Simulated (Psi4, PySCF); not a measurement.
CH₅Cl₂NSi, singlet, geometry from GFN2-xTB, atoms displaced at random by about 0.03 Å a coordinate. Base run: PBE0/STO-3G, gradient (PySCF).

Here is a job for PySCF.
```python
from pyscf import gto, scf, dft

mol = gto.M(
    atom='''
Si    0.12440612   -0.18391630   -0.37683989
Cl    1.50515032    1.25655079   -0.66630454
Cl    0.44971124   -1.32167878    1.21149830
N    -1.35084791    0.63571935   -0.21823300
C    -2.58865234   -0.05890784    0.12767463
H     0.21053062   -1.05784462   -1.67629844
H    -1.47634079    1.47831630   -0.72769517
H    -3.18694149    0.71867724    0.74763025
H    -3.19275170   -0.25132826   -0.65811654
H    -2.43554025   -0.84407388    0.78379382
''',
    basis='sto-3g',
    verbose=4,
)

mf = dft.RKS(mol)
mf.xc = 'pbe0'
mf.kernel()
g = mf.nuc_grad_method()
grad = g.kernel()
```

Programs used: Psi4, PySCF; a row that names a program was run with it.

The coordinate followed is y of atom 10.

Variants of this job, named by their change:

```csv
change,dE/dx (Eh/bohr),net force (Eh/bohr)
base,0.053359,0.000101
finite difference step (bohr) = 1e-3; conv_tol = 1e-11,0.053372,-
finite difference step (bohr) = 0.01; conv_tol = 1e-11,0.053379,-
finite difference step (bohr) = 0.2; conv_tol = 1e-11,[?],-
grid_response = on,0.053371,0.000000
grids.level = 0; grid_response = off,0.054047,0.010819
grids.level = 5; grid_response = off,0.053360,0.000007
finite difference step (bohr) = 1e-4; conv_tol = 1e-11,0.053371,-
grids.level = 1; grid_response = off,0.053358,0.000703
finite difference step (bohr) = 0.05; conv_tol = 1e-11,0.053564,-
code = psi4,0.053359,0.000162
density fitting = on; auxbasis_response = off,0.053382,0.000465
```

Problem. Fill in the missing entries.

Solution. 
- finite difference step (bohr) = 0.2; conv_tol = 1e-11, dE/dx (Eh/bohr): 0.056429

The net force is zero for an exact gradient.
